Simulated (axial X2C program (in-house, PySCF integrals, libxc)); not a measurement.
**RaAl⁻: from Re and ωe to a spectrum**

A bond curve at the LDA level, with spin–orbit coupling, was computed with an axial X2C code built on PySCF integrals (basis Ra dyall-av3z [16s18p12d8f], Al dyall-av3z [9s9p3d2f] (cores contracted in-house)) for the state Ω = 1 (⟨Sz⟩ = 0.99, ⟨Lz⟩ = 0.01 at LDA). Its fit gives Re = 3.2601 Å, ωe = 165.3 cm⁻¹, ωexe = 0.665 cm⁻¹ and αe = 3.414e-04 cm⁻¹; the masses are 226.0254 and 26.9815 u. Two-component means X2C with spin–orbit coupling and atomic mean-field Coulomb and Gaunt terms.

(1) Find the reduced mass, Be and the force constant.

(2) Estimate De from a Morse curve and compare with the computed well depth of 1.366 eV to Ra + Al-.

(3) Estimate the centrifugal constant by the Kratzer relation.

(4) A Morse curve ties αe to the other constants (Pekeris). How well does that hold?

(5) Where do the fundamental and the first overtone lie?

The state is one determinant whose occupation by symmetry is held fixed; it was picked as the lowest of a PBE0 search that is not exhaustive. De is counted from the lowest determinant-based energies of the atoms at the same level, without counterpoise correction. Density functionals use the spin component along the axis (collinear). The 2c atoms are single determinants rather than J levels; their spin–orbit lowering is only partly caught, and De is too large by that part. This holds for LDA. Other states lie close and PBE0, whose exact exchange favours high spin, may order them wrongly; the determinant shown need not be the ground state. The nearest other 2c determinant of the search, Ω = 2, lies 0.39 eV up at the distance of the search. The functionals have no current-density term, which raises determinants with orbital currents, atoms included. With several unpaired electrons one determinant need not be a pure state. Open-shell Ω = 0 determinants with evenly filled partner blocks cannot be reached by this program, so the Ω shown need not be the lowest component. This is the Ω = 1 component of a π² triplet; the 0⁺ component is not one determinant and can lie lowest. The highest occupied level of some functionals is positive through self-interaction error; at Hartree–Fock it is bound.

## Answers

(1) From the LDA values: μ = 24.1041 u. Be = 16.8576/(μ Re²) = 0.0658 cm⁻¹. k = 5.8918×10⁻⁷ μ ωe² = 0.388 mdyn/Å.

(2) De(Morse) = ωe²/(4ωexe) = 1.274 eV against 1.366 eV computed, a ratio of 0.93. For De the Morse form works well here.

(3) D = 4Be³/ωe² = 4.17e-08 cm⁻¹.

(4) αe(Morse) = 6Be²/ωe × (√(ωexe/Be) − 1) = 3.425e-04 cm⁻¹; the LDA curve gives 3.414e-04 cm⁻¹, a ratio of 1.00.

(5) ν(1←0) = ωe − 2ωexe = 164.0 cm⁻¹; ν(2←0) = 2ωe − 6ωexe = 326.6 cm⁻¹.

Timing: the calculation behind this (2 atoms in its input) needed 5.1 s of wall time on one thread of Arm Neoverse N1. The host was shared, so the time is rough.
